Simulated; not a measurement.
Results of a calculation; reference values are marked as such.
Species: the einsteinium ion Es2+. Configuration: [Rn] 5f9 7p2 (not the ground configuration).

Code: a radial shooting solver on a logarithmic mesh with Libxc functionals. Model: Dirac Kohn-Sham, PBE, spin-unpolarised, spherical densities, point nucleus; open shells fill j = l - 1/2 first.

Energy parts (Ry):
part                        energy
total                  -68011.1620
kinetic                 87539.4852
electron-nucleus      -179324.5175
Hartree                 24872.6295
exchange-correlation    -1098.7592

Orbitals (lengths in bohr, moments of r in powers of bohr):
| orbital | occ. | eigenvalue (Ry) | <1/r> | <r> | <r^4> | <r^2> |
|---|---|---|---|---|---|---|
| 1s1/2 | 2 | -10216.46 | 142.0 | 0.01216 | 1.303e-07 | 0.0002104 |
| 2s1/2 | 2 | -1964.867 | 36.48 | 0.05020 | 0.00001700 | 0.003063 |
| 2p1/2 | 2 | -1897.910 | 36.29 | 0.04023 | 9.513e-06 | 0.002076 |
| 2p3/2 | 4 | -1489.436 | 24.82 | 0.05148 | 0.00002060 | 0.003234 |
| 3s1/2 | 2 | -508.9042 | 13.12 | 0.1313 | 0.0006044 | 0.01990 |
| 3p1/2 | 2 | -478.6919 | 12.99 | 0.1228 | 0.0005064 | 0.01775 |
| 3p3/2 | 4 | -382.7532 | 9.940 | 0.1430 | 0.0008870 | 0.02380 |
| 3d3/2 | 4 | -336.7942 | 9.844 | 0.1227 | 0.0005503 | 0.01768 |
| 3d5/2 | 6 | -318.2552 | 9.283 | 0.1285 | 0.0006424 | 0.01927 |
| 4s1/2 | 2 | -136.6349 | 5.621 | 0.2835 | 0.01183 | 0.09092 |
| 4p1/2 | 2 | -122.7774 | 5.498 | 0.2808 | 0.01184 | 0.08993 |
| 4p3/2 | 4 | -96.84986 | 4.455 | 0.3193 | 0.01947 | 0.1158 |
| 4d3/2 | 4 | -75.40114 | 4.282 | 0.3133 | 0.01956 | 0.1130 |
| 4d5/2 | 6 | -70.78166 | 4.084 | 0.3243 | 0.02231 | 0.1209 |
| 4f5/2 | 6 | -42.52498 | 3.843 | 0.3076 | 0.02105 | 0.1100 |
| 4f7/2 | 8 | -41.25015 | 3.769 | 0.3129 | 0.02240 | 0.1137 |
| 5s1/2 | 2 | -32.96169 | 2.545 | 0.5777 | 0.1945 | 0.3733 |
| 5p1/2 | 2 | -27.30297 | 2.428 | 0.5959 | 0.2259 | 0.3990 |
| 5p3/2 | 4 | -20.63964 | 2.031 | 0.6765 | 0.3751 | 0.5137 |
| 5d3/2 | 4 | -12.45318 | 1.815 | 0.7400 | 0.5777 | 0.6216 |
| 5d5/2 | 6 | -11.46126 | 1.737 | 0.7672 | 0.6688 | 0.6681 |
| 5f5/2 | 6 | -2.50377 | 1.257 | 1.049 | 3.340 | 1.316 |
| 5f7/2 | 3 | -2.35685 | 1.225 | 1.076 | 3.760 | 1.389 |
| 6s1/2 | 2 | -6.27864 | 1.081 | 1.251 | 4.333 | 1.745 |
| 6p1/2 | 2 | -4.54549 | 0.9684 | 1.377 | 6.612 | 2.126 |
| 6p3/2 | 4 | -3.40180 | 0.8037 | 1.609 | 12.42 | 2.903 |
| 7p1/2 | 2 | -1.10470 | 0.3608 | 3.484 | 259.9 | 13.50 |
| 7p3/2 | 0 | -0.94314 | 0.3166 | 3.945 | 420.9 | 17.28 |

The highest occupied level is 7p1/2 at -15.030 eV. Summed over all electrons, <r^2> = 72.46 bohr^2, which gives a Langevin (diamagnetic) susceptibility term of -57.4 x 10^-6 cm^3/mol. The density falls to 0.001 e/bohr^3 at r = 4.81 bohr.

Timing: the calculation behind this took 0.17 s of wall time on one thread (processor not recorded).
